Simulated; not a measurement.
`C[SiH](F)B[SiH3]` + `C=N` → `C=NB[SiH3]` + `C[SiH2]F` at 298.15 K and 1 bar (cleavage of the B–Si bond).

Calculated with an electronic-structure code (gas phase, PBE0-D4/def2-TZVP geometries, no zero-point term in ΔE). CCSD(T)/CBS is the MP2 limit (def2-TZVPP, def2-QZVPP) plus CCSD(T) − MP2 in def2-TZVPP, frozen cores. This one scheme is used for every species. Each species was taken in one conformer, which may not be the lowest.

```tsv
species	CCSD(T)/CBS energy (Eh)	H − E (kJ/mol)	S (J/(mol·K))
`C[SiH](F)B[SiH3]`	-745.64129	248.9	397.6
`C=N`	-94.52360	115.3	227.0
`C=NB[SiH3]`	-410.21746	197.7	322.5
`C[SiH2]F`	-430.00374	162.7	286.2
```

H − E and S are ideal-gas, rigid-rotor, harmonic terms from PBE0-D4/def2-TZVP, for one conformer and one mirror image of each species. 1 Eh = 2625.50 kJ/mol, R = 8.31446 J/(mol·K).

By hand: ΔE, ΔH, ΔS and ΔG.

ΔE = (-410.21746) + (-430.00374) − (-745.64129) − (-94.52360) = -0.05631 Eh = -147.8 kJ/mol. Δ(H − E) = 197.7 + 162.7 − 248.9 − 115.3 = -3.8, so ΔH = -151.6 kJ/mol. ΔS = 322.5 + 286.2 − 397.6 − 227.0 = -15.9 J/(mol·K). ΔG = -151.6 − 298.15 × (-15.9)/1000 = -146.9 kJ/mol.

By hand: the equilibrium constant, and the temperature at which ΔG would vanish if ΔH and ΔS stayed fixed.

log₁₀ K = −ΔG/(RT ln 10) = 25.7. ΔG = 0 at ΔH/ΔS = 9535 K, far beyond where these terms or the molecules hold.

ΔH outweighs TΔS. A doubt of 5 kJ/mol in ΔE shifts log₁₀ K by 0.9 here. Other conformers and mirror images would add mixing entropy, several J/(mol·K) or more a flexible species. Modes under 60 cm⁻¹, often nearly free rotors, make the harmonic entropy too high. These are equilibria of isolated gas molecules and say nothing of rates. Largest T1 diagnostic: 0.017 (customary marks: 0.02 for closed shells, 0.045 for open ones).

Wall times of runs on species here (5 to 13 atoms): PBE0-D4/def2-TZVPP single point (4 runs), 0.8 to 4.7 s each on 2 to 4 threads; CCSD(T)/def2-QZVPP single point, 21 s on 2 threads; PBE0-D4/def2-TZVP relaxation (4 runs), 8.5 to 80 s each on 2 to 4 threads; PBE0-D4/def2-TZVP vibrational analysis (4 runs), 11 s to 3.7 min each on 2 to 4 threads. They ran on AMD EPYC 7R13 or Intel Xeon Platinum 8259CL (where recorded). Some hosts were shared, and the program was a development build.
